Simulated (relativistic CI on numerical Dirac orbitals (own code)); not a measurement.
Electric-dipole transitions in Fl CXII

Computed by Dirac-Coulomb-Breit CI, KLI orbitals optimised for each configuration, model QED, unscaled Slater integrals (own radial code, finite nucleus).

CI space (outside the closed core 1s2): 2s, 2p, 3s, 3p, 3d, 4s, 4p, 4d, 4f, 5s, 5p, 5d, 5f, 5g. Levels of other configurations are missing.

| λ vac (Å) | Lower | Upper | A (s⁻¹) | log gf | S velocity/length |
| --- | --- | --- | --- | --- | --- |
| 0.3312 | 2p 2P°_1/2 [2] | 3d 2D_3/2 [7] | 1.09e+16 | -0.14 | 1.00 |
| 0.4904 | 2p 2P°_3/2 [3] | 3d 2D_5/2 [8] | 9.86e+15 | 0.33 | 1.00 |
| 0.9388 | 2s 2S_1/2 [1] | 2p 2P°_3/2 [3] | 1.19e+15 | -0.20 | 1.01 |
| 0.9993 | 3d 2D_5/2 [8] | 5f 2F°_7/2 [23] | 7.18e+14 | -0.07 | 1.00 |
| 1.3491 | 3p 2P°_3/2 [6] | 4d 2D_5/2 [14] | 1.08e+15 | 0.25 | 1.00 |
| 1.3495 | 3d 2D_3/2 [7] | 4f 2F°_5/2 [13] | 2.19e+15 | 0.56 | 1.00 |
| 1.4506 | 3d 2D_5/2 [8] | 4f 2F°_7/2 [15] | 2.15e+15 | 0.73 | 1.00 |
| 1.7136 | 3p 2P°_3/2 [6] | 4s 2S_1/2 [9] | 6.99e+14 | -0.21 | 1.01 |
| 2.8976 | 4p 2P°_3/2 [11] | 5d 2D_5/2 [21] | 2.16e+14 | 0.21 | 1.00 |
| 2.8989 | 4d 2D_3/2 [12] | 5f 2F°_5/2 [20] | 3.87e+14 | 0.47 | 1.00 |
| 3.0861 | 4f 2F°_5/2 [13] | 5g 2G_7/2 [22] | 6.69e+14 | 0.88 | 1.00 |
| 3.0867 | 4d 2D_5/2 [14] | 5f 2F°_7/2 [23] | 4.06e+14 | 0.67 | 1.00 |
| 3.1630 | 3s 2S_1/2 [4] | 3p 2P°_3/2 [6] | 1.94e+14 | 0.07 | 1.01 |
| 3.1730 | 4f 2F°_7/2 [15] | 5g 2G_9/2 [24] | 6.67e+14 | 1.00 | 1.00 |
| 3.2012 | 3p 2P°_1/2 [5] | 3d 2D_3/2 [7] | 1.36e+14 | -0.08 | 1.01 |
| 3.7614 | 4p 2P°_3/2 [11] | 5s 2S_1/2 [16] | 2.26e+14 | -0.02 | 1.01 |
| 7.6891 | 4s 2S_1/2 [9] | 4p 2P°_3/2 [11] | 4.68e+13 | 0.22 | 1.01 |
| 7.7635 | 4p 2P°_1/2 [10] | 4d 2D_3/2 [12] | 4.08e+13 | 0.17 | 1.01 |
| 15.368 | 5s 2S_1/2 [16] | 5p 2P°_3/2 [18] | 1.50e+13 | 0.33 | 1.02 |
| 15.502 | 5p 2P°_1/2 [17] | 5d 2D_3/2 [19] | 1.40e+13 | 0.30 | 1.03 |

Terms are leading LS components. Brackets give the number of a level in order of energy, since labels repeat. The list gives strong lines, with weight on those to low levels. Levels whose partners in the same complex of configurations lie outside the list can be far off, and so can their lines. Rates are taken at the computed energies, electric ones in the length gauge. A velocity-to-length ratio far from 1 marks an uncertain rate.

At this charge energies of transitions that change n are usually good to better than 1 %, and those within a shell (Δn = 0) to a few per cent.

The run behind this took 0.47 s of wall time on one thread (processor not recorded).
